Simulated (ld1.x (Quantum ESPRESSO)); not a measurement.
## Before and after: TM semilocal potential for protactinium (Pa)

- Element: Pa (Z = 91)
- Generator: ld1.x (Quantum ESPRESSO) 7.5
- Type: norm-conserving Troullier–Martins (semilocal form)
- Functional: PBE
- Relativity: scalar-relativistic
- Frozen core: [Rn]
- Valence charge: 5
- Reference configuration: 5f2 6d1 7s0 7p0 (charge +2)
- Partial waves: 7s (bound, empty): rc 3.35 bohr; 7p (bound, empty): rc 4.20 bohr; 5f (bound): rc 1.10 bohr; 6d (bound): rc 2.55 bohr
- Local potential: the d channel
- Core correction: none

All-electron outer shells of the reference configuration (PBE, scalar-relativistic, ld1.x):

```csv
shell,level (eV),outermost node (bohr),outermost maximum (bohr)
6s,-58.54,0.80,1.39
6p,-35.20,0.91,1.65
5f,-15.08,0.45,1.11
7s,-14.63,1.78,3.28
6d,-14.00,1.10,2.34
7p,-9.99,2.20,4.16
```

Change: wave 5f (bound): rc 1.10 bohr becomes 5f (bound): rc 1.30 bohr.

Cutoffs: the cutoffs (Ry, on a coarse ladder) from which the occupation-weighted sum of valence levels, in a spherical-Bessel basis at the reference potential, stays within 10 and 1 mRy of its value at 400 Ry; they do not see the model core or the augmentation charge, which bear on the density cutoff. Errors are all-electron minus pseudo energies relative to the spin-unpolarised reference configuration.

Question: What does the change do?

Answer: The potential gets softer (140 Ry and 160 Ry → 110 Ry and 140 Ry); the errors of the 7 common tests hardly move; neither file shows a bound ghost. A larger radius leaves more room for a smooth pseudo-wave, so fewer plane waves are needed. A semilocal file is local in each channel, so a ghost entry of none says nothing of the separable form that plane-wave codes build from it.

| quantity | base | changed |
| --- | --- | --- |
| cutoff, loose | 140 Ry | 110 Ry |
| cutoff, tight | 160 Ry | 140 Ry |
| loose cutoff by channel (10 mRy a level) | f 120 Ry, d 8 Ry | f 100 Ry, d 8 Ry |
| bound ghosts | none | none |
| error for 5f2 6d1 7s2 7p0, meV [ΔE -18.41 eV] | +525 | +525 |
| error for 5f2 6d1 7s1 7p0, meV [ΔE -11.82 eV] | +215 | +215 |
| error for 5f2 6d0 7s0 7p0, meV [ΔE 17.89 eV] | +303 | +303 |
| error for 5f1 6d1 7s2 7p0, meV [ΔE -11.10 eV] | +249 | +250 |
| error for 5f2 6d0 7s2 7p0, meV [ΔE -13.03 eV] | +392 | +392 |
| error for 5f2 6d1 7s1.5 7p0, meV [ΔE -15.74 eV] | +377 | +377 |
| error for 5f1 6d0 7s0 7p0, meV [ΔE 48.93 eV] | -197 | -197 |
| s: phases at 4.57 bohr within 0.05 rad from the reference energy up to (Ry; the scan ends near 5) | 0.0 | 0.0 |
| p: phases at 4.57 bohr within 0.05 rad from the reference energy up to (Ry; the scan ends near 5) | n/a | n/a |
| d: phases at 4.57 bohr within 0.05 rad from the reference energy up to (Ry; the scan ends near 5) | 2.3 | 2.3 |
| f: phases at 4.57 bohr within 0.05 rad from the reference energy up to (Ry; the scan ends near 5) | to the end of the scan | 5.0 |

Of two timed runs behind this, the shorter needed 1.7 s of wall time and the longer 1.8 s, on one thread (processor not recorded).
